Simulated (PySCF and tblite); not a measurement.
Values are calculated unless marked as measured or tabulated.
System: C₆H₄N₂O₂, numbered as in [CH3:1]/[C:2]([C:3](=[O:4])[C:5]#[N:6])=[C:7](/[OH:8])[C:9]#[N:10].

The path came from a restrained scan, a climbing-image band and a saddle search at GFN2-xTB; energies are PBE0/pcSseg-1 + D3(BJ)//GFN2-xTB, thermal terms GFN2-xTB. Rate constants are transition-state-theory values, counting equivalent paths, without tunnelling. Run with tblite and PySCF.

How high is the barrier to the rotation about the C7–O8 bond (torsion C2–C7–O8–H from 0° to 180°, rising), through which structure does it pass, and what rate follows at 298 K?

The electronic barrier is 15.2 kcal/mol and ΔG‡(298 K) 14.0 kcal/mol, over a C1 saddle with an imaginary mode of 523i cm⁻¹ (GFN2-xTB). With 2 equivalent paths, k is 643 s⁻¹, a mean lifetime of the start of 1.6 ms against this motion. The end lies 11.2 kcal/mol above the start in free energy.
